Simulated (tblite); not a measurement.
C$_{8}$H$_{9}$, charge +1, singlet, geometry from GFN2-xTB (a state made from the parent by changing its charge); GFN1-xTB in tblite.

The tblite input:
```
$ tblite run mol.xyz --method gfn1 --charge 1 --spin 0 --grad --json tblite.json --no-restart

# file mol.xyz
17

C     -2.84464279     0.04649701     0.04060644
C     -1.48483725     0.02225562     0.02242319
C     -0.76721335    -1.12416684    -0.46941049
C      0.59476820    -1.13705917    -0.48473511
C      1.33864793    -0.02942992    -0.01831570
C      2.80491693    -0.04042694    -0.03932069
C      0.64740215     1.10710817     0.46627047
C     -0.71265377     1.14338300     0.49109166
H     -3.42911114    -0.79014362    -0.31122033
H     -3.38924429     0.90372228     0.40659655
H     -1.33265729    -1.97290228    -0.82446482
H      1.12585374    -2.00167110    -0.85463579
H      3.21163936    -1.01549099    -0.29212431
H      3.20888197     0.29839456     0.91641367
H      3.16210023     0.68717761    -0.77495889
H      1.22144110     1.95096191     0.82007961
H     -1.23723184     2.01098602     0.86265594
```

Output, abridged:

```
xTB calculator
 | screened Coulomb repulsion
 | Coulomb electrostatics
 |  * isotropic Klopman-Ohno-Mataga-Nishimoto electrostatics
 |  * onsite third-order electrostatics
 | DFT-D3(BJ) dispersion correction

halogen bonding energy    0.0000000000000E+00 Eh
repulsion energy          3.9184991520191E-01 Eh
dispersion energy        -7.6220441303490E-03 Eh
number of electrons       4.0000000000000E+01 e
integral cutoff           1.9731147476801E+01 bohr

------------------------------------------------------------
  cycle        total energy    energy error   density error
------------------------------------------------------------
      1     -21.22337100664  -2.1607599E+01   6.2855178E-01
      2     -21.23064080115  -7.2697945E-03   3.7819323E-01
      3     -21.15185276921   7.8788032E-02   1.3474620E-01
      4     -21.24155017190  -8.9697403E-02   1.7262682E-02
      5     -21.24199029972  -4.4012782E-04   7.2845970E-03
      6     -21.24217686714  -1.8656742E-04   1.2022733E-03
      7     -21.24217862416  -1.7570167E-06   3.2485417E-04
      8     -21.24217845335   1.7080843E-07   3.1007799E-04
      9     -21.24217866202  -2.0866621E-07   1.0831419E-04
     10     -21.24217869847  -3.6453187E-08   1.4387803E-05
------------------------------------------------------------

electronic energy        -2.1626406569543E+01 Eh
total energy             -2.1242178698472E+01 Eh

Post processing:
 | Mayer-Wiberg bond orders

[Info] Tight-binding results written to 'tblite.txt'
[Info] JSON dump of results written to 'tblite.json'
```
